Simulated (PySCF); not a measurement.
CH₃Te, charge +1, singlet, at a GFN2-xTB geometry (a state made from the parent by changing its charge) (core potentials on Te); B3LYP/def2-SV(P) (PySCF).

PySCF was given this input:
```python
from pyscf import gto, scf, dft

mol = gto.M(
    atom='''
C    -1.785852   -0.113509    0.031210
Te    0.329673    0.016821   -0.004335
H    -2.161481   -0.847544   -0.699403
H    -2.169326   -0.241435    1.056043
H    -2.097054    0.895318   -0.318501
''',
    basis='def2-sv(p)',
    ecp={'Te': 'def2-sv(p)'},
    charge=1,
    spin=0,
    verbose=5,
)

mf = dft.RKS(mol)
mf.xc = 'b3lyp'
mf.kernel()
```

Output, abridged:

```
PySCF version 2.14.0

[INPUT] verbose = 5
[INPUT] max_memory = 4000
[INPUT] num. atoms = 5
[INPUT] num. electrons = 32
[INPUT] charge = 1
[INPUT] spin (= nelec alpha-beta = 2S) = 0
[INPUT] symmetry False subgroup None
[INPUT] Mole.unit = angstrom
[INPUT] Symbol           X                Y                Z      unit          X                Y                Z       unit  Magmom
[...]
[INPUT] ---------------- BASIS SET ----------------
[INPUT] l, kappa, [nprim/nctr], expnt,             c_1 c_2 ...
[INPUT] C
[...]
                                186.29004992      0.040638409211
                                42.251176346      0.18025593888
                                11.676557932      0.46315121755
                                3.5930506482      0.44087173314
[...]
                                2.0103545142      0.21117025112
                                0.54771004707     0.51328172114
[...]
[INPUT] Te
[...]
                                1.6122696062      0.35202140517
[...]
                                21.919773309      -0.13203517066
                                18.06127139       0.36203197834
                                8.1403463241      -0.75591120276
                                2.0705998798      0.791929284
                                0.97715185085     0.4055834254
[...]
                                10.433943171      -0.41205302672
                                1.3623024763      0.78760578076
                                0.59239616258     0.15283299018
[...]
                                18.884095378      -0.0035221408938
                                4.252730463       0.28254216065
                                1.8757557092      0.52039372916
                                0.77069282849     0.32213541689
[...]
[INPUT] H
[...]
                                1.9622572         0.13796524
                                0.44453796        0.47831935
[...]
nuclear repulsion = 59.6432875694352
number of shells = 22
number of NR pGTOs = 97
number of NR cGTOs = 46
basis = def2-sv(p)
ecp = {'Te': 'def2-sv(p)'}

******** <class 'pyscf.dft.rks.RKS'> ********
method = RKS
initial guess = minao
damping factor = 0
level_shift factor = 0
DIIS = <class 'pyscf.scf.diis.CDIIS'>
diis_start_cycle = 1
diis_space = 8
diis_damp = 0
SCF conv_tol = 1e-09
SCF conv_tol_grad = None
SCF max_cycles = 50
direct_scf = True
direct_scf_tol = 1e-13
XC library pyscf.dft.libxc version 7.1.2
    S. Lehtola, C. Steigemann, M. J. T. Oliveira, and M. A. L. Marques,  SoftwareX 7, 1–5 (2018)
XC functionals = b3lyp
    P. J. Stephens, F. J. Devlin, C. F. Chabalowski, and M. J. Frisch,  J. Phys. Chem. 98, 11623 (1994)
radial grids:
    Treutler-Ahlrichs [JCP 102, 346 (1995); DOI:10.1063/1.469408] (M4) radial grids

becke partition: Becke, JCP 88, 2547 (1988); DOI:10.1063/1.454033
pruning grids: <function nwchem_prune>
grids dens level: 3
symmetrized grids: False
atomic radii adjust function: <function treutler_atomic_radii_adjust>
small_rho_cutoff = 0
Set gradient conv threshold to 3.16228e-05
Initial guess from minao.
Density of valence part of ANO basis will be used as initial guess for Te
atom C rad-grids = 75, ang-grids = [ 50  50  50  50  50  50  50  50  50  50  50  50  50  50  50  50  50  50
  50  50  50  50  86  86  86  86  86  86  86  86  86  86 266 266 266 266
 266 266 302 302 302 302 302 302 302 302 302 302 302 302 302 302 302 302
 302 302 302 302 266 266 266 266 266 266 266 266 266 266 266 266 266 266
 266 266 266]
atom Te rad-grids = 95, ang-grids = [ 50  50  50  50  50  50  50  50  50  50  50  50  50  50  50  50  50  50
  50  50  50  50  50  50  50  50  50  50  50  50  86  86  86  86  86  86
  86  86  86  86  86  86  86  86  86  86 350 350 350 350 350 350 350 350
 350 350 350 434 434 434 434 434 434 434 434 434 434 434 434 434 434 434
 434 434 434 434 434 434 434 434 350 350 350 350 350 350 350 350 350 350
 350 350 350 350 350]
[...]
 -4.68179236e+00 -1.91249483e+00 -1.90880724e+00 -1.89594304e+00
 -1.87811545e+00 -1.87704682e+00 -9.63423239e-01 -8.37542112e-01
 -6.51120477e-01 -6.47551156e-01 -5.75898257e-01 -4.69024670e-01
 -4.46292396e-01 -2.38441868e-01 -1.13814808e-01 -7.98269520e-02
 -6.45693480e-02  1.28250296e-02  6.70222875e-02  8.26349791e-02
  9.43950609e-02  9.44122410e-02  1.05219587e-01  1.11395839e-01
  1.30928941e-01  2.70229193e-01  3.08027973e-01  3.88411606e-01
  3.98920610e-01  4.63045039e-01  4.74368105e-01  4.87239813e-01
  6.51616988e-01  1.44107345e+00  1.45739417e+00  1.75069639e+00
  1.87545876e+00  1.88968269e+00  1.82914978e+01  1.83159739e+01
  1.86653207e+01  5.20420967e+01]
nelec by numeric integration = 31.999995859547084
E1 = -629.5287819167992  E2 = 262.28239777087566  Ecoul = 289.3618895851513  Exc = -27.07949181427564
cycle= 9 E= -307.603096576488  delta_E= -9.12e-07  |g|= 0.000414  |ddm|= 0.00242
[...]
  mo_energy =
[-1.04368211e+01 -6.56901847e+00 -4.71858524e+00 -4.69697520e+00
 -4.68188890e+00 -1.91258791e+00 -1.90889971e+00 -1.89603705e+00
 -1.87820819e+00 -1.87714006e+00 -9.63398453e-01 -8.37559503e-01
 -6.51061085e-01 -6.47501391e-01 -5.75907975e-01 -4.69070460e-01
 -4.46335576e-01 -2.38460734e-01 -1.13782859e-01 -7.97916570e-02
 -6.45352096e-02  1.27924910e-02  6.69940474e-02  8.26101875e-02
  9.43607381e-02  9.43637099e-02  1.05186175e-01  1.11353187e-01
  1.30895154e-01  2.70253932e-01  3.08052384e-01  3.88432242e-01
  3.98910453e-01  4.63089864e-01  4.74419970e-01  4.87289091e-01
  6.51650859e-01  1.44112698e+00  1.45744996e+00  1.75074537e+00
  1.87552019e+00  1.88974220e+00  1.82914054e+01  1.83158809e+01
  1.86652282e+01  5.20419977e+01]
nelec by numeric integration = 31.999995859826548
E1 = -629.5299219498925  E2 = 262.2835377287885  Ecoul = 289.3630316912009  Exc = -27.07949396241241
cycle= 10 E= -307.603096651669  delta_E= -7.52e-08  |g|= 3.07e-05  |ddm|= 0.000691
[...]
  mo_energy =
[-1.04368116e+01 -6.56901372e+00 -4.71858171e+00 -4.69696973e+00
 -4.68188476e+00 -1.91258463e+00 -1.90889586e+00 -1.89603440e+00
 -1.87820387e+00 -1.87713616e+00 -9.63395756e-01 -8.37555986e-01
 -6.51056514e-01 -6.47494352e-01 -5.75903597e-01 -4.69070799e-01
 -4.46335924e-01 -2.38458139e-01 -1.13779681e-01 -7.97884686e-02
 -6.45332495e-02  1.27934004e-02  6.69951364e-02  8.26109797e-02
  9.43602386e-02  9.43623690e-02  1.05187634e-01  1.11353099e-01
  1.30894744e-01  2.70257640e-01  3.08056729e-01  3.88435399e-01
  3.98913454e-01  4.63095699e-01  4.74424948e-01  4.87293427e-01
  6.51654943e-01  1.44113266e+00  1.45745581e+00  1.75074993e+00
  1.87552581e+00  1.88974978e+00  1.82914102e+01  1.83158860e+01
  1.86652344e+01  5.20420054e+01]
nelec by numeric integration = 31.99999585979548
E1 = -629.5299324161504  E2 = 262.2835481947079  Ecoul = 289.3630338226854  Exc = -27.07948562797746
cycle= 11 E= -307.603096652007  delta_E= -3.38e-10  |g|= 3.22e-06  |ddm|= 4.78e-05
[...]
  mo_energy =
[-1.04368110e+01 -6.56901142e+00 -4.71857957e+00 -4.69696739e+00
 -4.68188244e+00 -1.91258256e+00 -1.90889374e+00 -1.89603231e+00
 -1.87820160e+00 -1.87713391e+00 -9.63394408e-01 -8.37555040e-01
 -6.51055785e-01 -6.47493370e-01 -5.75902542e-01 -4.69069828e-01
 -4.46335017e-01 -2.38457352e-01 -1.13778975e-01 -7.97878805e-02
 -6.45326435e-02  1.27939762e-02  6.69959956e-02  8.26118445e-02
  9.43609140e-02  9.43632450e-02  1.05188307e-01  1.11353865e-01
  1.30895431e-01  2.70258205e-01  3.08057376e-01  3.88436193e-01
  3.98914399e-01  4.63096686e-01  4.74425319e-01  4.87294101e-01
  6.51655851e-01  1.44113373e+00  1.45745688e+00  1.75075103e+00
  1.87552675e+00  1.88975082e+00  1.82914122e+01  1.83158882e+01
  1.86652366e+01  5.20420078e+01]
nelec by numeric integration = 31.99999585978997
E1 = -629.5299031312725  E2 = 262.2835189098261  Ecoul = 289.3630028161918  Exc = -27.079483906365688
Extra cycle  E= -307.603096652011  delta_E= -3.92e-12  |g|= 2.09e-06  |ddm|= 1.04e-05
converged SCF energy = -307.603096652011
```
